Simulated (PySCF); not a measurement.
**InMe2(hfac): computed shieldings and shifts**

InMe2(hfac), C7H7F6InO2, point group C1.

Bonds: In1-C2, In1-C6, In1-O10, In1-O22, O10-C11, C11-C12, C11-C16, C12-F13, C12-F14, C12-F15, C16-C17, C17-C18, C17-O22, C18-F19, C18-F20, C18-F21. C2 carries H3, H4, H5; C6 carries H7, H8, H9; C16 carries H23.

GIAO calculations in PySCF on the PBE0-D3(BJ)/def2-SVP structure: isolated species, scalar relativity only through the core potential, equivalent atoms averaged; basis pcSseg-1 (def2-TZVP on In).

**Question.** Give the isotropic shieldings (ppm) with KT2, PBE0.

**Answer.** 
| atoms | environment | KT2 | PBE0 |
| --- | --- | --- | --- |
| F13/F14/F15/F19/F20/F21 | fluorine bonded to C | 254.2 | 268.9 |
| O10/O22 | oxygen bonded to C, In | -5.5 | -17.2 |
| C11/C17 | carbon bonded to 2 C, O | 10.9 | -2.1 |
| C12/C18 | carbon bonded to C, 3 F | 60.8 | 62.1 |
| C16 | carbon bonded to 2 C, H | 95.8 | 91.6 |
| C2/C6 | carbon bonded to In, 3 H | 186.3 | 190.7 |
| H23 | hydrogen on a carbon bonded to 2 C | 25.13 | 24.92 |
| H3/H4/H5/H7/H8/H9 | hydrogen on a carbon bonded to In | 30.89 | 31.06 |
| HOMO–LUMO gap (eV) | – | 3.08 | 4.94 |

**Question.** And the chemical shifts, against references computed in the same way?

**Answer.** 
| atoms | nucleus, reference | KT2 | PBE0 |
| --- | --- | --- | --- |
| F13/F14/F15/F19/F20/F21 | ¹⁹F, CFCl3 | -115.6 | -91.6 |
| O10/O22 | ¹⁷O, H2O | 336.2 | 351.7 |
| C11/C17 | ¹³C, TMS | 172.4 | 186.5 |
| C12/C18 | ¹³C, TMS | 122.4 | 122.3 |
| C16 | ¹³C, TMS | 87.5 | 92.8 |
| C2/C6 | ¹³C, TMS | -3.1 | -6.3 |
| H23 | ¹H, TMS | 6.05 | 6.35 |
| H3/H4/H5/H7/H8/H9 | ¹H, TMS | 0.29 | 0.21 |

**Question.** Which part of the shielding of F13/F14/F15/F19/F20/F21 depends on the functional?

**Answer.** Diamagnetic: KT2 473, PBE0 472 ppm; paramagnetic: KT2 -219, PBE0 -203 ppm. The diamagnetic part, set mainly by inner electrons, hardly moves; the paramagnetic part goes with low-lying magnetically allowed excitations and carries the spread.

In is described by an effective core potential, so it has no shielding of its own here; spin–orbit effects on the atoms bonded to it, which can be large, are absent, and the values of these neighbours are rough. The averaged F atoms aren't alike in the static structure (σ from 243 to 261 ppm); the average presumes fast exchange among these sites. Unscaled 19F shifts against computed CFCl3 carry errors that often reach 10 to 50 ppm. Unscaled 17O shifts of doubly bonded oxygen tend to come out too high, by tens of ppm or more. Experimental scales use liquid or dissolved standards, which lie at an offset from isolated H2O (liquid H2O: subtract about 36 ppm).

Wall time of the runs with 23 atoms in the input: KT2/pcSseg-1 In:def2-TZVP NMR shielding, 52 s; PBE0/pcSseg-1 In:def2-TZVP NMR shielding, 62 s. They ran on 2 threads of AMD EPYC 9R45. This isn't a like-for-like benchmark. The hosts were shared, so the times are rough.
